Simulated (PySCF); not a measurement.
H12O6Ti (SMILES [OH2]->[Ti+3](<-[OH2])(<-[OH2])(<-[OH2])(<-[OH2])<-[OH2]), charge +3, doublet, at a GFN2-xTB geometry (such geometries of metal compounds can be far from the true shape).

The PySCF input:
```python
from pyscf import gto, scf

mol = gto.Mole()
mol.atom = '''
    Ti    0.000000   -0.000000    0.000000
    O    -0.627959    1.694347   -0.916779
    H    -1.523785    2.085312   -0.970296
    H    -0.072977    2.323388   -1.422996
    O     1.556872    1.053938    0.755640
    H     1.513752    1.939292    1.173063
    H     2.507928    0.826376    0.799576
    O     1.045118   -0.451525   -1.676151
    H     1.965747   -0.768596   -1.776801
    H     0.720005   -0.395730   -2.598724
    O    -1.045118    0.451525    1.676151
    H    -1.965747    0.768596    1.776801
    H    -0.720005    0.395730    2.598724
    O    -1.556872   -1.053938   -0.755640
    H    -1.513752   -1.939292   -1.173063
    H    -2.507928   -0.826376   -0.799576
    O     0.627959   -1.694347    0.916779
    H     0.072977   -2.323388    1.422996
    H     1.523785   -2.085312    0.970296
'''
mol.basis = 'sto-3g'
mol.charge = 3
mol.spin = 1
mol.verbose = 4
mol.build()

mf = scf.UHF(mol)
mf.kernel()
```

What does this run give for the Mulliken (on the basis functions themselves) charges in atom order, number of basis functions, HOMO energy, total energy?


```json
{
 "Mulliken (on the basis functions themselves) charges in atom order": "Ti1 1.02, O2 -0.34, H3 0.34, H4 0.33, O5 -0.34, H6 0.33, H7 0.34, O8 -0.34, H9 0.34, H10 0.33, O11 -0.34, H12 0.34, H13 0.33, O14 -0.34, H15 0.33, H16 0.34, O17 -0.34, H18 0.33, H19 0.34",…
 "number_of_basis_functions": "60",
 "HOMO energy": "-18.45 eV",
 "total_energy": "-1289.3253 Eh"
}
```

These values belong to the state on which the SCF converged, which isn't shown to be the lowest.
